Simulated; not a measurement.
Start from `O[SiH]1C=C1[SeH]` and change one atom or group to get `O[SiH]1C=C1F`.

PBE0-D4/def2-TZVP geometries, multiplicity 1. Each molecule was computed in one conformer, which needn't be the lowest.

Scalar relativity is left out up to krypton. Spin–orbit coupling is left out; it splits and shifts lone-pair levels of the heavy atoms by tenths of an eV.

```tsv
property	`O[SiH]1C=C1[SeH]`
size of the dipole moment (B3LYP/def2-TZVPP) / D	1.92
LUMO energy (PBE0/def2-TZVPP) / eV	-0.26
HOMO–LUMO gap (B3LYP/def2-TZVPP) / eV	5.98
LUMO energy (PBE/def2-TZVPP) / eV	-1.22
HOMO energy (PBE/def2-TZVPP) / eV	-5.65
HOMO–LUMO gap (PBE0/def2-TZVPP) / eV	6.42
```

What does the change do to each property? (Best estimate.)

The program gave:
```tsv
property	`O[SiH]1C=C1F`	shift
size of the dipole moment (B3LYP/def2-TZVPP) / D	1.38	-0.54
LUMO energy (PBE0/def2-TZVPP) / eV	-0.10	0.16
HOMO–LUMO gap (B3LYP/def2-TZVPP) / eV	7.42	1.44
LUMO energy (PBE/def2-TZVPP) / eV	-1.12	0.10
HOMO energy (PBE/def2-TZVPP) / eV	-6.58	-0.93
HOMO–LUMO gap (PBE0/def2-TZVPP) / eV	7.87	1.45
```

With PBE0 the HOMO falls by 1.28 eV and the LUMO rises by 0.16 eV, so the gap widens by about 1.44 eV. PBE moves the HOMO by -0.93 eV and ωB97M-V by -1.45 eV. The zero-point energy changes by -14.6 kJ/mol with -3 modes. Dipoles are sizes alone; their direction can turn.

Positive LUMOs are unbound, so they and the gaps depend on the basis.

B3LYP here is the variant with VWN-RPA as its local correlation; programs differ in this.

Wall-clock times of runs on species here (8 to 9 atoms): PBE0-D4/def2-TZVPP single point (2 runs), 2.7 to 3.8 s each; B97M-V/def2-TZVPP single point (2 runs), 8.5 to 12 s each; PBE0-D4/def2-TZVP relaxation (2 runs), 26 to 44 s each; PBE0-D4/def2-TZVP vibrational analysis (2 runs), 1.8 to 2.9 min each. They ran on 2 to 4 threads of Arm Neoverse V1 or Arm Neoverse V2. The hosts were shared, so the times are rough. The program was a development build.
